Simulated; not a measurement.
Fractional charge and spin in the 6p shell of curium: the spin-up occupation runs from 2 to 3 and the spin-down occupation from 2 to 3; the fullest corner is Cm3+, [Hg] 5f(up 3.5, down 3.5) 6p(up 3, down 3). Calculated with a radial shooting solver on a logarithmic mesh with Libxc functionals: scalar-relativistic Kohn-Sham, r2SCAN, spin-polarised, spherical densities, finite nucleus; meta-GGA in the generalised Kohn-Sham scheme; Fermi nuclear charge, rms radius of each element as measured or else 0.836 A^(1/3) + 0.57 fm. Energy (eV) above the fullest corner. The planes named below are the two flat planes that join the four corners, with an edge along up + down = one added electron.

| down \ up | 2 | 2.25 | 2.5 | 2.75 | 3 |
|---|---|---|---|---|---|
| 2 | 125.893 | 107.319 | 89.523 | 72.503 | 56.256 |
| 2.25 | 107.319 | 89.605 | 72.662 | 56.487 | 41.078 |
| 2.5 | 89.523 | 72.662 | 56.564 | 41.226 | 26.644 |
| 2.75 | 72.503 | 56.487 | 41.226 | 26.716 | 12.953 |
| 3 | 56.256 | 41.078 | 26.644 | 12.953 | 0.000 |

Corners above the fullest one (they belong to Cm4+ and the next ion): (up 3, down 2) 56.256 eV, (up 2, down 3) 56.256 eV, (up 2, down 2) 125.89 eV. With half an added electron in each spin the energy lies 0.308 eV from the planes, and with half an added electron in spin up alone -1.552 eV. The planes are only a guide here: the flat-plane condition holds for ground states with one frontier orbital, while this shell lies below other occupied shells, so the corners above the fullest one are inner-hole states and not the ground states of those ions.

Time and hardware: 15 timed runs behind this took 0.39 to 0.41 s of wall time each (median 0.41 s), on one thread (processor not recorded).
